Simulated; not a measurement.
Reactions of `CO[SiH2][SiH](O)F`.

Isolated molecules relaxed with PBE0-D4/def2-TZVP; ΔE leaves out vibrations. CCSD(T)/CBS adds triple-zeta CCSD(T) − MP2 to the extrapolated MP2 energy (def2 sets, frozen cores). This one scheme is used for every species. Functionals use def2-TZVPP. For Ge outer-core shells are correlated without core-valence functions, which leaves a few kJ/mol of doubt a bond. Scalar relativity is left out up to krypton. One conformer a species, not always the lowest.

```csv
reaction,PBE-D4 (eV),PBE0-D4 (eV),B2PLYP (eV),HF/CBS(def2) (eV)
`CO[SiH2][SiH](O)F` + `CC(O)(F)F` → `COC(C)(F)F` + `O[SiH2][SiH](O)F`,0.03,0.04,0.06,0.13
`CO[SiH2][SiH](O)F` + `O[SiH](O)S` → `O[SiH](O)S[SiH](O)F` + `CO[SiH3]`,-0.97,-1.01,-1.02,-0.98
`CO[SiH2][SiH](O)F` + `NBS` → `O[SiH](F)NBS` + `CO[SiH3]`,-0.69,-0.77,-0.92,-1.06
`CO[SiH2][SiH](O)F` + H₂O → `O[SiH](O)F` + `CO[SiH3]`,-1.21,-1.30,-1.52,-1.72
`CO[SiH2][SiH](O)F` + NH₃ → `N[SiH](O)F` + `CO[SiH3]`,-0.76,-0.84,-1.00,-1.16
`CO[SiH2][SiH](O)F` + `[NH2][GeH3]` → `CO[SiH2][NH][GeH3]` + `O[SiH2]F`,-0.77,-0.86,-1.01,-1.14
`CO[SiH2][SiH](O)F` + `CC(=O)O` → `CO[SiH2]OC(C)=O` + `O[SiH2]F`,-0.95,-1.04,-1.25,-1.42
`CO[SiH2][SiH](O)F` + `CN[SiH2]Cl` → `CN([SiH2]Cl)[SiH](O)F` + `CO[SiH3]`,-0.75,-0.83,-0.92,-0.98
`CO[SiH2][SiH](O)F` + `CO[SiH2]S` → `CO[SiH2]S[SiH2]OC` + `O[SiH2]F`,-0.85,-0.90,-0.91,-0.91
`CO[SiH2][SiH](O)F` + `N[SiH2]F` → `CO[SiH2]N[SiH2]F` + `O[SiH2]F`,-0.72,-0.80,-0.95,-1.08
```

**Question.** Give the CCSD(T)/CBS values in the same order. (An estimate is asked.)

**Answer.** Computed: 0.02, -1.06, -0.92, -1.43, -0.97, -1.02, -1.25, -0.98, -0.98, -0.96 eV.

Largest T1 diagnostic: 0.015, for `CC(=O)O`.

Wall times of runs on species here (3 to 17 atoms): PBE0-D4/def2-TZVPP single point (24 runs), 0.2 to 15 s each on 2 to 4 threads, plus one NVIDIA H100 GPU for 7 of the runs; PBE0-D4/def2-TZVP vibrational analysis (16 runs), 0.8 s to 3 min each on 2 to 4 threads, plus one NVIDIA H100 GPU for one of the runs. They ran on various AMD EPYC and Arm Neoverse processors (where recorded). Some hosts and some GPUs were shared, so the times are rough. The program was a development build.
